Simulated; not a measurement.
Gas-phase electronic energies from the program, PBE0-D4/def2-TZVP geometries. CCSD(T)/CBS adds triple-zeta CCSD(T) − MP2 to the extrapolated MP2 energy (def2 sets, frozen cores). This one scheme is used for every species. One conformer a species, not always the lowest.

Consider the cleavage of the Si–Si bond: `C[Si@H](N)[Si@@H](N)F` + H₂S → `N[SiH](F)S` + `C[SiH2]N`.

```
             level  ΔE (kJ/mol)
SCS-MP2/def2-TZVPP        -85.3
   CCSD/def2-TZVPP        -79.2
```

What does CCSD(T)/CBS give? (Best estimate.)

Computed: -80.1 kJ/mol. The listed levels differ from it by -5.2, 0.9 kJ/mol.

Largest T1 diagnostic among the species: 0.011.

From PBE to PBE0 (25 % exact exchange), in def2-TZVPP and without D4, ΔE moves by −5.6 kJ/mol. The D4 term adds +6.9 kJ/mol with B3LYP and +4.5 kJ/mol with PBE0; it sums over pairs of atoms, weighted by their polarisabilities, and B3LYP, whose exchange is more repulsive, gets the larger term.

B3LYP here is the variant with VWN-RPA as its local correlation; programs differ in this.

CCSD(T)/CBS has its own doubt, a few kJ/mol and more with outer-core shells, so smaller differences from it don't rank the levels.

Wall times of runs on species here: PBE0-D4/def2-TZVP vibrational analysis (3 runs), 2.9 to 96 s each. They ran on 2 threads of Arm Neoverse V2 (where recorded). Some shared hosts; development build.
